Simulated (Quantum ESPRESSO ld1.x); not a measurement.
Species: U17+. Configuration: [Xe] 4f14 5d7 (the NIST ground configuration). Calculated with ld1.x of Quantum ESPRESSO 7.5: scalar-relativistic Kohn-Sham, LDA (Slater exchange, Perdew-Zunger correlation), spin-polarised, spherical densities, point nucleus; open shells are filled with parallel spins first.

Radial electron density D(r) = 4 pi r^2 rho(r):

```
   r/bohr * D(r) (the largest magnitude, 179, reaches the edge; | marks zero)
 0.002396 |                  *
  0.00312 |                        *
 0.004096 |                              *
 0.005333 |                                   *
    0.007 |                                       *
 0.009115 |                                        *
  0.01196 |                                      *
  0.01558 |                                   *
  0.02045 |                                    *
  0.02684 |                                           *
  0.03495 |                                                    *
  0.04588 |                                                      *
  0.05974 |                                               *
  0.07841 |                                           *
   0.1021 |                                                  *
    0.134 |                                                  *
   0.1745 |                                    *
   0.2291 |                                *
   0.3007 |                                     *
   0.3915 |                          *
   0.5139 |             *
   0.6691 |          *
   0.8783 |      *
    1.144 | *
    1.501 *
    1.955 *
    2.566 *
```

D(r) has 4 maxima, at r = 0.00855, 0.0423, 0.118, 0.294 bohr, and minima at 0.0173, 0.0747, 0.210 bohr, inside which lie 1.84, 10.83, 30.17 electrons.

Run time: the calculation behind this took 0.9 s of wall time on one thread (processor not recorded).
